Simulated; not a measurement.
Input (SVWN5/def2-TZVP):

Input:
```yaml
crystal:
  periodic: [false, false, false]
  atoms:
    - {symbol: Nb, position_ang: [-0.06778164, 0.00000000, 0.00000000]}
    - {symbol: F, position_ang: [0.15439151, 0.00000000, -1.87282443]}
    - {symbol: F, position_ang: [0.15439151, 0.00000000, 1.87282443]}
basis:
  gaussian:
    orbitals: def2-TZVP
hamiltonian:
  xc: {name: SVWN5}
magnetization: {spin_polarized: true, initial_magnetization: 3}
relax: {f_tol: 0.003, max_steps: 100}
```

Output:

```
Functional definition: SVWN5
integrals: 0.02 GiB planned
630 factors; their error is unknown
mean field: 0.26 GiB planned
mean field evaluation 1: about -6947.5252 eV, gradient 3.3e1 eV
mean field evaluation 2: about -6915.2548 eV, gradient 1.1e2 eV
mean field evaluation 4: about -6950.7783 eV, gradient 3.9e0 eV
mean field evaluation 8: about -6950.8391 eV, gradient 1.1e-1 eV
mean field evaluation 16: about -6948.8919 eV, gradient 7.8e0 eV
mean field evaluation 32: about -6949.1731 eV, gradient 3.9e-1 eV
mean field -6950.83913466 eV, -255.4386267509 hartree, gradient 1.1e-5 eV, S^2 3.758045; 3 other end points of the search recorded, 0 dependent functions left out
the calculation of the forces begins
reference -6950.83918768 eV, -255.4386286991 hartree; 17, 14 occupied and 85, 88 virtual orbitals, 630 factors
relax step   1: F+E_penalty+E_count = -6950.83913466 eV  Δ(F+E_penalty+E_count) = +0.000e0 eV  max|allowed force component| = 8.429e-1 eV/Å  Δτ_max = 0.0000 Å  (92 SCF iters, accepted)
these checks for a lower state are left out or cut short: starts, cluster_reference, orbital_swaps, neighbouring_geometries, increment
integrals: 0.02 GiB planned
630 factors; their error is unknown
mean field: 0.27 GiB planned
mean field -6950.86438354 eV, -255.4395546301 hartree, gradient 1.4e-5 eV, S^2 3.757508; 0 other end points of the search recorded, 0 dependent functions left out
the calculation of the forces begins
reference -6950.86443628 eV, -255.4395565681 hartree; 17, 14 occupied and 85, 88 virtual orbitals, 630 factors
relax step   2: F+E_penalty+E_count = -6950.86438354 eV  Δ(F+E_penalty+E_count) = -2.525e-2 eV  max|allowed force component| = 7.774e-2 eV/Å  Δτ_max = 0.0271 Å  (30 SCF iters, accepted)
these checks for a lower state are left out or cut short: starts, cluster_reference, orbital_swaps, neighbouring_geometries, increment
integrals: 0.02 GiB planned
630 factors; their error is unknown
mean field: 0.26 GiB planned
mean field -6950.86532171 eV, -255.4395891072 hartree, gradient 1.7e-5 eV, S^2 3.757432; 0 other end points of the search recorded, 0 dependent functions left out
the calculation of the forces begins
reference -6950.86537439 eV, -255.4395910432 hartree; 17, 14 occupied and 85, 88 virtual orbitals, 630 factors
relax step   3: F+E_penalty+E_count = -6950.86532171 eV  Δ(F+E_penalty+E_count) = -9.382e-4 eV  max|allowed force component| = 5.590e-2 eV/Å  Δτ_max = 0.0087 Å  (29 SCF iters, accepted)
these checks for a lower state are left out or cut short: starts, cluster_reference, orbital_swaps, neighbouring_geometries, increment
integrals: 0.02 GiB planned
630 factors; their error is unknown
mean field: 0.27 GiB planned
mean field evaluation 64: about -6950.8678 eV, gradient 1.1e-1 eV
mean field -6950.86784932 eV, -255.4396819951 hartree, gradient 7.7e-6 eV, S^2 3.757253; 0 other end points of the search recorded, 0 dependent functions left out
the calculation of the forces begins
reference -6950.86790187 eV, -255.4396839261 hartree; 17, 14 occupied and 85, 88 virtual orbitals, 630 factors
relax step   4: F+E_penalty+E_count = -6950.86784932 eV  Δ(F+E_penalty+E_count) = -2.528e-3 eV  max|allowed force component| = 6.964e-2 eV/Å  Δτ_max = 0.0395 Å  (29 SCF iters, accepted)
these checks for a lower state are left out or cut short: starts, cluster_reference, orbital_swaps, neighbouring_geometries, increment
integrals: 0.02 GiB planned
630 factors; their error is unknown
mean field: 0.27 GiB planned
mean field -6950.86873107 eV, -255.4397143988 hartree, gradient 2.0e-5 eV, S^2 3.757192; 0 other end points of the search recorded, 0 dependent functions left out
the calculation of the forces begins
reference -6950.86878352 eV, -255.4397163264 hartree; 17, 14 occupied and 85, 88 virtual orbitals, 630 factors
relax step   5: F+E_penalty+E_count = -6950.86873107 eV  Δ(F+E_penalty+E_count) = -8.817e-4 eV  max|allowed force component| = 3.771e-3 eV/Å  Δτ_max = 0.0262 Å  (30 SCF iters, accepted)
these checks for a lower state are left out or cut short: starts, cluster_reference, orbital_swaps, neighbouring_geometries, increment
integrals: 0.02 GiB planned
630 factors; their error is unknown
mean field: 0.27 GiB planned
mean field -6950.86873652 eV, -255.4397145989 hartree, gradient 1.8e-5 eV, S^2 3.757176; 0 other end points of the search recorded, 0 dependent functions left out
the calculation of the forces begins
reference -6950.86878895 eV, -255.4397165257 hartree; 17, 14 occupied and 85, 88 virtual orbitals, 630 factors
relax step   6: F+E_penalty+E_count = -6950.86873652 eV  Δ(F+E_penalty+E_count) = -5.445e-6 eV  max|allowed force component| = 1.220e-3 eV/Å  Δτ_max = 0.0039 Å  (31 SCF iters, accepted)
integrals: 0.02 GiB planned
630 factors; their error is unknown
mean field: 0.27 GiB planned
mean field evaluation 96: about -6950.8687 eV, gradient 1.0e-2 eV
mean field -6950.86873652 eV, -255.4397145989 hartree, gradient 1.8e-5 eV, S^2 3.757176; 1 other end points of the search recorded, 0 dependent functions left out
the calculation of the forces begins
reference -6950.86878895 eV, -255.4397165257 hartree; 17, 14 occupied and 85, 88 virtual orbitals, 630 factors
Total energy: -6950.86878895 eV, -255.4397165257 hartree
Atom 0 at    -0.147666     0.000000    -0.000000 Å, force     0.001137    -0.000000     0.000000 eV/Å
Atom 1 at     0.194334    -0.000000    -1.822282 Å, force    -0.000568     0.000000    -0.001220 eV/Å
Atom 2 at     0.194334    -0.000000     1.822282 Å, force    -0.000568     0.000000     0.001220 eV/Å
Dipole moment:    -0.105876     0.000000     0.000000 e Å
```

The spin state was set by rule; other spins were not relaxed.
